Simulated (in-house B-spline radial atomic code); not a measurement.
Radial electron density of the thorium ion Th⁵⁺, [Xe] 4f14 5d10 6s2 6p5. Method: scalar-relativistic (X2C) LDA VWN5, spin-polarised, spherical fractional occupations, Fermi nucleus of rms radius 5.7848 fm. Calculated with an all-electron radial atomic-structure program (B-spline basis).

One-electron X2C: radii and densities carry no picture-change correction, so inner-shell <1/r> comes out high (for 1s by about 2 % at Z = 33, 5 % at 54, 10 % at 75, 30 % at 118) and <r> low.

Columns: r (bohr), 4πr²n(r) (electrons per bohr), bar.

```
0.000222    5.517 #
0.000276    7.287 ##
0.000343    9.552 ##
0.000427    12.47 ###
0.000531    16.17 ####
 0.00066    20.83 #####
 0.00082    26.66 #######
 0.00102    33.92 #########
 0.00127    42.81 ###########
 0.00158    53.41 #############
 0.00196    65.58 ################
 0.00244    79.49 ####################
 0.00303    94.23 ########################
 0.00377    109.1 ###########################
 0.00468    122.4 ###############################
 0.00582    132.4 #################################
 0.00723    137.2 ##################################
 0.00899    135.6 ##################################
  0.0112    128.1 ################################
  0.0139    118.6 ##############################
  0.0173      113 ############################
  0.0215    118.2 ##############################
  0.0267    136.5 ##################################
  0.0332    160.7 ########################################
  0.0413    175.3 ############################################
  0.0513    168.2 ##########################################
  0.0638    146.9 #####################################
  0.0793    137.8 ###################################
  0.0986    153.8 #######################################
   0.123    167.8 ##########################################
   0.152    146.4 #####################################
   0.189    108.8 ###########################
   0.236    103.6 ##########################
   0.293    118.8 ##############################
   0.364    104.2 ##########################
   0.452     65.5 ################
   0.563    41.92 ###########
   0.699    35.82 #########
   0.869    27.49 #######
    1.08    16.78 ####
    1.34     10.5 ###
    1.67    6.985 ##
    2.08    3.637 #
    2.58    1.205 
    3.21   0.2152 
    3.99  0.01873 
    4.96 0.0006796 
    6.17 8.35e-06
```

On this grid the curve has 4 maxima, near 0.00723, 0.0413, 0.123, 0.293 bohr.

The 6s up radial function P(r) = rR(r), positive near the nucleus:

```csv
r (bohr),P
0.000222,0.03635
0.000343,0.04776
0.000531,0.062
0.00082,0.0793
0.00127,0.09975
0.00196,0.1218
0.00303,0.1421
0.00468,0.153
0.00723,0.1408
0.0112,0.0868
0.0173,-0.01959
0.0267,-0.1497
0.0413,-0.1951
0.0638,-0.01969
0.0986,0.2536
0.152,0.1181
0.236,-0.3578
0.364,-0.04409
0.563,0.5637
0.869,-0.1762
1.34,-0.992
2.08,-0.5775
3.21,-0.08852
4.96,-0.002385
```

The run behind this took 0.44 s (wall time) on one thread (processor not recorded).
